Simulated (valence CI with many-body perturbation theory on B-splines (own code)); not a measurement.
**Og IV in brief**

Calculated by configuration interaction combined with many-body perturbation theory (CI+MBPT): five valence electrons over a frozen Dirac-Fock core [Rn] 5f14 6d10, a basis of 9 s, 9 p, 8 d, 6 f, 3 g, 1 h functions for each j, with the one-electron correlation potential Σ1 (screened to all orders), the two-electron term Σ2, the three-electron term Σ3, Breit, model QED; selected single and double excitations, second order for the rest, scaled by the run's own slope (own B-spline code, finite nucleus).

No measured levels were compared; by estimate levels hold to about 250 cm⁻¹ or 0.2 % of their energy and the worst to 1 %, as in measured heavy ions of charge 2 to 7. Among the levels kept, up to 290 cm⁻¹ of a level comes from second order outside the variational space, and about a tenth of that is noise between levels of different J, which matters for small intervals. The list stops below the first excitations out of the core. The start configuration was taken from a lighter ion of the sequence.

Levels are named by their leading jj configuration (3d3/2^4 stands for four electrons in 3d with j = 3/2), which in mixed levels can hold well under half, so a name can repeat and another be missing.

Rates and lifetimes use the calculated energies. Strong lines usually hold to 10 to 20 %, long lifetimes can be off by a factor of two.

(1) What is the ground level?

(2) Name the longest-lived excited levels whose lifetime is computed, and their main decay.

(3) Where does the other parity begin?

(4) Among levels below 134808 cm⁻¹, which E1 lines absorb most strongly from the ground level?

(5) How well does LS coupling describe the low levels?

Answers

(1) (7s^2 7p1/2^2 7p3/2) J=3/2, composition 46 % 7s2 7p3 2P° + 26 % 7s2 7p3 4S° + 26 % 7s2 7p3 2D°, g = 1.367.

(2) (7s^2 7p1/2 7p3/2^2) J=5/2 at 96790 cm⁻¹ lives 162 μs, mostly by E2 to (7s^2 7p1/2^2 7p3/2) J=3/2; (7s^2 7p1/2 7p3/2^2) J=3/2 at 91494 cm⁻¹ lives 64.6 μs, mostly by M1 to (7s^2 7p1/2^2 7p3/2) J=3/2.

(3) At (7s^2 7p1/2^2 8s) J=1/2, 84549 cm⁻¹.

(4) to (7s^2 7p1/2^2 7d5/2) J=5/2 at 92.85 nm, f = 0.812; to (7s^2 7p1/2^2 8s) J=1/2 at 118.3 nm, f = 0.271; to (7s^2 7p1/2^2 7d3/2) J=3/2 at 100.7 nm, f = 0.0818.

(5) Among the lowest 10 levels the leading LS term, summed over configurations, holds 54 % on average. For single configurations the figures are 52 % in LS and 97 % in jj coupling. Terms mix most in the J = 5/2 level at 107700 cm⁻¹, where the leading one holds 33 %.

Run time: the calculation behind this took 3 min (wall time) on one thread of Arm Neoverse V1. The host was shared, so the time is rough.
